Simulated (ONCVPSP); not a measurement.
Cutoff test, Ti, ONCV

- Element: titanium
- Generator: ONCVPSP 4.0.1
- Type: optimised norm-conserving Vanderbilt (ONCV)
- Functional: PBE
- Relativity: scalar-relativistic
- Frozen core: [Ar]
- Valence charge: 4
- Reference configuration: 3d2 4s1 (charge +1)
- Partial waves: 4s: rc 2.90 bohr, ncon 4, nbas 7, qcut 2.8 1/bohr, 1 projector; p scattering state at 0.07 Ha: rc 2.90 bohr, ncon 4, nbas 7, qcut 2.4 1/bohr, 2 projectors, debl 0.4 Ha; 3d: rc 2.35 bohr, ncon 4, nbas 9, qcut 5.9 1/bohr, 1 projector
- Local potential: polynomial inside 1.90 bohr (lpopt 5, dvloc0 0 Ha)
- Core correction: Teter function fitted to the true core (icmod 2), fcfact 0.6

In the p channel the program set the typed energies aside and used 0.050, 0.450 Ha.

Problem. For each optimised wave give the share of its norm inside rc, the residual kinetic energy above qcut (Ha) and the cutoffs (Ha) for errors of 10, 1, 0.1 and 0.01 mHa per electron.

Solution.

```csv
wave,norm inside rc,residual KE,10 mHa,1 mHa,0.1 mHa,0.01 mHa
4s,0.443,9.4e-05,1.9,3.0,4.2,11.4
p projector 1,0.167,7.8e-04,0.9,2.6,7.7,15.6
p projector 2,0.287,5.2e-03,2.3,5.9,21.5,25.6
3d,0.854,5.5e-05,12.5,14.9,17.1,48.3
```

The occupied waves need 15 Ha and 17 Ha for 1 and 0.1 mHa. Note: ghosts flagged at negative energy: s at -15.0 eV; no localised positive-energy state flagged. A true bound ghost makes a file unfit for plane-wave use. 3 of 4 tests not solved or not reliable.

Run time: the ONCVPSP run behind this took 2.5 s of wall time on one thread (processor not recorded).
